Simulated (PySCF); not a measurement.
Species: C7H7NSSi.
Atom-mapped SMILES: `[SiH3:1][C:2](=[C:3]=[S:4])[c:5]1[cH:6][cH:7][n:8][cH:9][cH:10]1`

Geometry (GFN2-xTB, Å), atoms numbered from 1 in this order:
```
atom  x, y, z in Å
Si1    2.5642   -0.6949    0.0601
C2     1.1543    0.5939    0.0674
C3     1.5653    1.8255    0.1402
S4     2.1998    3.2447    0.2304
C5    -0.2362    0.1854   -0.0016
C6    -0.6169   -1.1548   -0.0793
C7    -1.9638   -1.4654   -0.1406
N8    -2.9298   -0.5624   -0.1317
C9    -2.5740    0.7107   -0.0591
C10   -1.2622    1.1381    0.0077
H11    2.3739   -1.5571    1.2277
H12    3.8341    0.0181    0.1419
H13    2.4655   -1.4472   -1.1917
H14    0.1231   -1.9408   -0.0910
H15   -2.2896   -2.4959   -0.2013
H16   -3.3881    1.4239   -0.0549
H17   -1.0265    2.1901    0.0659
```

NICS = −σ at a ghost point: NICS(0) at the centroid of the ring atoms, NICS(1) 1 Å to either side along the normal of their mean plane, zz for the tensor component along that normal. Level: GIAO PBE0/pcSseg-1 (PySCF, non-relativistic, gas phase) on the GFN2-xTB geometry, one conformer.

Ring bond lengths (Å), with Mayer bond orders in brackets: C5–C6 1.395 (1.36), C6–C7 1.384 (1.42), C7–N8 1.322 (1.49), N8–C9 1.324 (1.47), C9–C10 1.381 (1.43), C10–C5 1.400 (1.38).

Question: What do the NICS probes read (ppm)?

Answer: 
| ring | type | NICS(0) | NICS(1), two faces | NICS(1)zz, two faces | rms pucker (Å) | centre to ring atoms, mean (Å) |
| --- | --- | --- | --- | --- | --- | --- |
| C5–C6–C7–N8–C9–C10 | 6-membered ring with N; formal bonds all aromatic | -6.5 | -10.4 / -10.4 | -25.7 / -25.7 | 0.00 | 1.37 |

Question: What can be read from them?

Answer: 
- C5–C6–C7–N8–C9–C10: mean NICS(1)zz -25.7 ppm, shielded, aromatic by this magnetic criterion (flat ring, no four-coordinate atom).

Question: What does the geometric index give? HOMA = 1 − mean of α(R − Ropt)² over the ring bonds, with Krygowski's 1993 parameters (CC: Ropt 1.388 Å, α 257.7 Å⁻²; CN: Ropt 1.334 Å, α 93.52 Å⁻²).

Answer: 
- C5–C6–C7–N8–C9–C10: HOMA 0.98; the largest term is that of C10–C5, α(R − Ropt)² = 0.04. The geometric and the magnetic index point the same way.

Question: At the first NICS(1) probe listed for ring C5–C6–C7–N8–C9–C10, 1 Å off the ring, what do the in-plane components average?

Answer: The isotropic value is a third of the trace: (3 × -10.4 − (-25.7))/2 = -2.8 ppm.

Timing: the PBE0/pcSseg-1 NMR shielding run behind this (17 atoms in its input) took 24 s (wall time) on one thread of AMD EPYC 9R45, with a peak memory of 0.97 GiB. The machine was shared, so the time is rough.
